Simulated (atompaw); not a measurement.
## Scattering properties, PAW (atompaw) potential for sulfur (S)

| Property | Result |
| --- | --- |
| Element | S (Z = 16) |
| Generator | atompaw 4.2.0.5 |
| Type | PAW |
| Functional | PBEsol |
| Relativity | scalar-relativistic |
| Frozen core | [Ne] |
| Valence charge | 6 |
| Reference configuration | 3s2 3p4 |
| Partial waves | 3s (bound): rc 1.65 bohr; 3s channel at -0.4 Ry: rc 1.65 bohr; 3p (bound): rc 1.65 bohr; 3p channel at 3.6 Ry: rc 1.65 bohr |
| Local potential | ultrasoft scheme with l = 2 at 0 Ry, radius 1.45 bohr |
| Core correction | smooth core density matched at 1.15 bohr |
| Augmentation charge | sinc compensation charge, radius 1.50 bohr; PAW radius 1.65 bohr; waves and projectors: custom polynom2 7 10 vanderbiltortho |

The phase is arctan(r·u′/u) with u = r·R(r), unwrapped; energies in Ry, scanned from -3 to 5 Ry. A pole is an energy at which the radial function vanishes at the test radius. The pseudo phase is shifted by a multiple of π to meet the all-electron one at the reference energy, and phase errors are pseudo minus all-electron; the curves can meet again beyond the range given. Levels narrower than the energy grid can be missing from the lists of poles.

Problem. For each channel, where are the poles, and over which energies does the pseudopotential scatter like the atom?

Solution.

```tsv
channel	radius (bohr)	reference energy (Ry)	poles, all-electron	poles, pseudo	unbroken range about the reference energy with phases within 0.05 rad	phase error 1 Ry above the reference energy (rad)
s	1.66	-1.26	2.58	2.58	the whole range	+0.000
p	1.66	-0.51	3.75	3.75	the whole range	-0.000
```

Phases in the s channel:

```tsv
E (Ry)	all-electron	pseudo
-3.00	0.872	0.872
-2.52	0.668	0.668
-2.04	0.319	0.319
-1.56	-0.204	-0.204
-1.08	-0.706	-0.706
-0.60	-1.026	-1.026
-0.12	-1.215	-1.215
0.36	-1.332	-1.332
0.84	-1.412	-1.412
1.32	-1.470	-1.470
1.80	-1.514	-1.515
2.28	-1.551	-1.551
2.76	-1.581	-1.582
3.24	-1.609	-1.610
3.72	-1.633	-1.635
4.20	-1.657	-1.660
4.68	-1.680	-1.685
```

Run time: the atompaw run behind this took 1.6 s (wall time) on one thread (processor not recorded).
